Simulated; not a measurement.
The input:
Input:
```yaml
crystal:
  periodic: [false, false, false]
  atoms:
    - {symbol: Br, position_ang: [-0.00000000, -0.00000000, -0.04027692]}
    - {symbol: H, position_ang: [0.00000000, 0.00000000, 1.40969227]}
basis:
  gaussian:
    orbitals: 6-31G*
hamiltonian:
  xc: revpbe
total_charge: 1
magnetization: {spin_polarized: true, initial_magnetization: 1}
accuracy: high
```

Predict the number of basis functions from REVPBE/6-31G* in the program.

37

What <S^2> does REVPBE/6-31G* give?

0.752

What is the computed total energy (REVPBE/6-31G*)?

-2573.8083 Eh
